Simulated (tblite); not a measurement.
C2H8F2N2Si.
Bonds: N1–Si2, Si2–N3, N3–C4, C4–C5, C5–F6, C5–F7. Hydrogens: H8, H9 on N1; H10, H11 on Si2; H12 on N3; H13, H14 on C4; H15 on C5.

Computed with GFN2-xTB (tblite), gas phase: L-BFGS steps from a force-field or distance-geometry start until the largest atomic force falls under 0.01 eV/Å.

Step 80: E = -692.2442 eV
```
atom  x, y, z in Å  |  force x, y, z in eV/Å
N1      2.7182    0.6153   -0.2188    0.008   0.043   0.022
Si2     1.5157   -0.6163   -0.1672    0.037   0.027   0.001
N3      0.0874    0.2505    0.2435    0.032  -0.008   0.043
C4     -1.1852   -0.3635    0.4433    0.026  -0.011   0.018
C5     -2.3030    0.4064   -0.2645   -0.003  -0.018   0.043
F6     -2.2796    0.2048   -1.6020    0.011   0.009   0.067
F7     -3.5169   -0.0271    0.1635   -0.018  -0.014  -0.024
H8      3.5963    0.3775   -0.6474   -0.006   0.008   0.012
H9      2.8882    1.1645    0.6100    0.001  -0.030  -0.050
H10     1.7933   -1.6907    0.8090   -0.049  -0.008  -0.005
H11     1.3941   -1.1695   -1.5120   -0.007   0.001  -0.016
H12     0.1561    1.1627    0.6628    0.031   0.042  -0.021
H13    -1.4611   -0.4260    1.5087   -0.045  -0.018  -0.055
H14    -1.1506   -1.3722    0.0317   -0.044  -0.026   0.012
H15    -2.2576    1.4917   -0.0825    0.027   0.004  -0.047
```

Step 81: E = -692.2456 eV
```
atom  x, y, z in Å  |  force x, y, z in eV/Å
N1      2.7102    0.6185   -0.2234   -0.039   0.048   0.018
Si2     1.5101   -0.6145   -0.1669    0.036   0.019  -0.001
N3      0.0885    0.2465    0.2761    0.032  -0.050   0.027
C4     -1.1879   -0.3634    0.4581    0.012   0.001   0.019
C5     -2.2924    0.4047   -0.2741    0.004  -0.024   0.036
F6     -2.2454    0.1931   -1.6098    0.004   0.006   0.074
F7     -3.5146   -0.0241    0.1359   -0.002   0.001  -0.031
H8      3.5772    0.3856   -0.6744    0.043   0.015   0.012
H9      2.8932    1.1632    0.6053    0.011  -0.040  -0.055
H10     1.8042   -1.6990    0.7932   -0.054  -0.007  -0.001
H11     1.3687   -1.1575   -1.5146   -0.004   0.011  -0.010
H12     0.1584    1.1539    0.7021    0.038   0.090  -0.003
H13    -1.4821   -0.4166    1.5193   -0.038  -0.029  -0.069
H14    -1.1469   -1.3741    0.0520   -0.059  -0.028   0.024
H15    -2.2458    1.4917   -0.1008    0.016  -0.014  -0.038
```

Task: Estimate the geometry and energy of step 82. (The exact step hangs on the optimiser's Hessian estimate; all steps are aligned on step 81, rigid shifts and turns removed.)

Result: E = -692.2474 eV, largest force 0.139 eV/Å
```
atom  x, y, z in Å  |  force x, y, z in eV/Å
N1      2.6983    0.6249   -0.2324   -0.092   0.046   0.021
Si2     1.5024   -0.6114   -0.1677    0.020   0.009   0.000
N3      0.0905    0.2397    0.3215    0.029  -0.097   0.014
C4     -1.1916   -0.3636    0.4790   -0.014   0.017   0.013
C5     -2.2771    0.4021   -0.2857    0.012  -0.026   0.009
F6     -2.1975    0.1769   -1.6179   -0.003  -0.003   0.064
F7     -3.5110   -0.0193    0.0976    0.028   0.023  -0.032
H8      3.5516    0.3973   -0.7087    0.105   0.019  -0.001
H9      2.8991    1.1592    0.5986    0.021  -0.041  -0.053
H10     1.8179   -1.7087    0.7710   -0.056  -0.003   0.002
H11     1.3352   -1.1412   -1.5184   -0.002   0.025  -0.004
H12     0.1623    1.1424    0.7541    0.042   0.132   0.012
H13    -1.5129   -0.4046    1.5326   -0.016  -0.040  -0.069
H14    -1.1439   -1.3773    0.0809   -0.073  -0.027   0.035
H15    -2.2280    1.4916   -0.1265   -0.001  -0.035  -0.013
```

The energy changes by -0.0018 eV. The first-order estimate −F·Δx gives -0.0025 eV and the mean of the old and new forces, exact on a quadratic surface, -0.0018 eV. The step makes an angle of 85° with the force vector and moves no atom by more than 0.053 Å.

The cost below is that of the whole relaxation. Hardware: an Intel Xeon 6975P-C with one thread, shared host with 192 logical CPUs at a one-minute load of 43. Cost: 0.68 s of wall time.
